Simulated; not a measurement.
All-electron atom: Cd V in [Kr] 4d7 5p1 (not the ground configuration).

Calculated with a radial shooting solver on a logarithmic mesh with Libxc functionals: scalar-relativistic Kohn-Sham, RPBE, spin-polarised, spherical densities, point nucleus; open shells are filled with parallel spins first (spin-orbit coupling, left out, can overturn this in heavy ions).

Energy parts (eV):
| part | energy |
|---|---|
| total | -152102.131 |
| kinetic | 158288.024 |
| electron-nucleus | -365059.650 |
| Hartree | 58820.331 |
| exchange-correlation | -4150.837 |

Orbitals (lengths in bohr, moments of r in powers of bohr):
orbital  occ.  eigenvalue (eV)      <r^4>
1s up       1        -26590.72  4.063e-06
1s down     1        -26590.68  4.063e-06
2s up       1        -4002.660  0.0007171
2s down     1        -4001.899  0.0007169
2p up       3        -3597.524  0.0005149
2p down     3        -3596.929  0.0005147
3s up       1        -797.5478    0.03293
3s down     1        -797.1743    0.03287
3p up       3        -664.7446    0.03511
3p down     3        -664.3060    0.03501
3d up       5        -457.3168    0.03300
3d down     5        -456.6243    0.03287
4s up       1        -167.9926      1.064
4s down     1        -165.0701      1.059
4p up       3        -128.2368      1.514
4p down     3        -125.2356      1.511
4d up       5         -69.8916      3.625
4d down     2         -66.8492      3.715
5s up       0         -47.8146      32.57
5s down     0         -45.7906      33.69
5p up       1         -37.9878      55.38
5p down     0         -36.2172      55.80
4f up       0         -21.2445      98.75

The highest occupied level is 5p up at -37.988 eV. The configuration is held as typed, so some empty levels lie below it. Spin moment in Bohr magnetons: 4. The density falls to 0.001 e/bohr^3 at r = 3.50 bohr. Summed over all electrons, <r^2> = 26.81 bohr^2, which gives a Langevin (diamagnetic) susceptibility term of -21.2 x 10^-6 cm^3/mol.

Run on one thread of a shared host, so times are rough (Arm Neoverse V1): 0.23 s of CPU time, 0.23 s wall, 14 iterations on 2476 mesh points.
